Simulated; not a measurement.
All-electron atom: Sc in [Ar] 3d1 4s2 (the NIST ground configuration). Method: scalar-relativistic Kohn-Sham, RPBE, spin-unpolarised, spherical densities, point nucleus; computed with a radial shooting solver on a logarithmic mesh with Libxc functionals.

Radial electron density D(r) = 4 pi r^2 rho(r):

```
   r/bohr * D(r) (the largest magnitude, 26.4, reaches the edge; | marks zero)
 0.003601 | *
 0.004125 | *
 0.004726 |  *
 0.005415 |   *
 0.006203 |    *
 0.007107 |     *
 0.008142 |       *
 0.009329 |         *
  0.01069 |           *
  0.01224 |              *
  0.01403 |                 *
  0.01607 |                     *
  0.01841 |                         *
   0.0211 |                              *
  0.02417 |                                  *
  0.02769 |                                       *
  0.03172 |                                           *
  0.03635 |                                               *
  0.04164 |                                                 *
  0.04771 |                                                   *
  0.05466 |                                                   *
  0.06262 |                                                 *
  0.07174 |                                              *
  0.08219 |                                           *
  0.09417 |                                       *
   0.1079 |                                     *
   0.1236 |                                     *
   0.1416 |                                        *
   0.1622 |                                            *
   0.1844 |                                                 *
   0.2113 |                                                     *
    0.242 |                                                      *
   0.2773 |                                                    *
   0.3177 |                                             *
    0.364 |                                    *
    0.417 |                           *
   0.4777 |                   *
   0.5473 |              *
   0.6271 |             *
   0.7184 |               *
   0.8231 |                 *
    0.943 |                  *
     1.08 |                 *
    1.238 |              *
    1.418 |          *
    1.625 |      *
    1.861 |    *
    2.133 |  *
    2.443 | *
    2.799 | *
    3.207 | *
    3.674 |*
    4.209 |*
    4.823 |*
    5.525 *
     6.33 *
    7.252 *
    8.309 *
    9.519 *
    10.91 *
    12.49 *
```

D(r) has 3 maxima, at r = 0.0501, 0.240, 0.935 bohr, and minima at 0.115, 0.612 bohr, inside which lie 2.14, 10.39 electrons.

The run behind this took 0.09 s of wall time on one thread (processor not recorded).
